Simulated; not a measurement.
Rg, configuration [Rn] 5f14 6d10 7s1 (a chosen configuration; the ground configuration is not known). Method: Dirac Kohn-Sham, HCTH/407, spin-unpolarised, spherical densities, finite nucleus; Fermi nuclear charge, rms radius 6.05 fm (estimated from 0.836 A^(1/3) + 0.57 fm); computed with a radial shooting solver on a logarithmic mesh with Libxc functionals.

Spin-orbit splittings of the eigenvalues, e(l+1/2) - e(l-1/2), with zeta = 2 splitting/(2l+1) and mean radii in bohr:

shell,occ.,splitting (eV),zeta (eV),<r> j=l-1/2,<r> j=l+1/2
2p,6,10300,6863,0.03187,0.04507
3p,6,2484,1656,0.1003,0.1238
3d,10,430.2,172.1,0.1056,0.1120
4p,6,705.4,470.3,0.2283,0.2714
4d,10,115.3,46.12,0.2628,0.2743
4f,14,33.83,9.664,0.2536,0.2590
5p,6,200.6,133.7,0.4693,0.5547
5d,10,28.61,11.45,0.5878,0.6136
5f,14,5.883,1.681,0.7205,0.7382
6p,6,40.29,26.86,1.020,1.263
6d,10,2.790,1.116,1.746,1.928

Run time: the run behind this took 0.28 s of wall time on one thread (processor not recorded).
